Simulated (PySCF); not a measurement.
Precursor series Hf N(CH3)2-H. Gas-phase values, no solvent. One relaxed conformer stands for each flexible species; it need not be the lowest.

Method: B3LYP-D3(BJ)/def2-TZVP // r2SCAN-D4/def2-SVP (PySCF 2.14.0). B3LYP has the VWN-RPA correlation part, as in Gaussian. 

```json
[
 {"species": "0 of 4 N(CH3)2 replaced by H ([Hf(N(CH3)2)4])", "mean distance from the central atom to its bonded neighbours (Å)": "2.544", "HOMO–LUMO gap (eV)": "5.68", "LUMO (eV)": "–"},
 {"species": "2 of 4 N(CH3)2 replaced by H", "mean distance from the central atom to its bonded neighbours (Å)": "2.404", "HOMO–LUMO gap (eV)": "5.42", "LUMO (eV)": "…"},
 {"species": "3 of 4 N(CH3)2 replaced by H", "mean distance from the central atom to its bonded neighbours (Å)": "2.279", "HOMO–LUMO gap (eV)": "5.20", "LUMO (eV)": "-1.64"},
 {"species": "4 of 4 N(CH3)2 replaced by H ([Hf(H)4])", "mean distance from the central atom to its bonded neighbours (Å)": "1.847", "HOMO–LUMO gap (eV)": "…", "LUMO (eV)": "-2.34"}
]
```

Question: Complete the blanks.

Answer: 
- 2 of 4 N(CH3)2 replaced by H, LUMO (eV): -0.95
- 4 of 4 N(CH3)2 replaced by H ([Hf(H)4]), HOMO–LUMO gap (eV): 5.93
